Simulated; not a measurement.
Reactions of CH5FSSi (`FC[SiH2]S`).

Calculated with an electronic-structure code (gas phase, PBE0-D4/def2-TZVP geometries, no zero-point term in ΔE). CBS: MP2 limit from def2 TZ/QZ plus the TZ coupled-cluster correction, frozen cores. This one scheme is used for every species. Functionals use def2-TZVPP. One conformer a species, not always the lowest.

| reaction | HF/CBS(def2) (kJ/mol) | B2PLYP (kJ/mol) | PBE0-D4 (kJ/mol) | MP2/CBS(def2) (kJ/mol) | CCSD(T)/CBS(def2) (kJ/mol) |
| --- | --- | --- | --- | --- | --- |
| `FC[SiH2]S` + `O[SiH3]` → `FC[SiH2]O[SiH3]` + H₂S | -73 | -54 | -41 | -49 | -52 |
| `FC[SiH2]S` + H₂ → `FC[SiH3]` + H₂S | 17 | 35 | 43 | 51 | 41 |
| `FC[SiH2]S` + `BO` → `BO[SiH2]S` + `CF` | -131 | -111 | -99 | -113 | -109 |
| `FC[SiH2]S` + `OCF` → `OC(F)[SiH2]S` + `CF` | 15 | 3 | 1 | 1 | 2 |
| `FC[SiH2]S` + H₂ → `[SiH3]S` + `CF` | -64 | -42 | -36 | -32 | -36 |
| `FC[SiH2]S` + `N=CF` → `F/C=N\CF` + `[SiH3]S` | 20 | 23 | 23 | 30 | 29 |
| `FC[SiH2]S` + `OCO` → `OCO[SiH2]S` + `CF` | -128 | -117 | -108 | -121 | -117 |
| `FC[SiH2]S` + `[OH][AlH2]` → `[AlH2][O][SiH2]S` + `CF` | -166 | -142 | -132 | -144 | -141 |
| `FC[SiH2]S` + `O=CO` → `O=COC[SiH2]S` + H–F | 8 | -4 | -7 | -22 | -16 |
| `FC[SiH2]S` + CH₃OH → `CO[SiH2]S` + `CF` | -131 | -117 | -105 | -118 | -114 |

Largest T1 diagnostic: 0.016, for `O=CO`.

Wall-clock times of runs on species here: PBE0-D4/def2-TZVP vibrational analysis (18 runs), 0.15 s to 2.5 min each. They ran on 2 threads of various AMD EPYC, Arm Neoverse and Intel Xeon processors (where recorded), plus one NVIDIA H100 GPU for one of the runs. Some shared hosts and GPUs; development build.
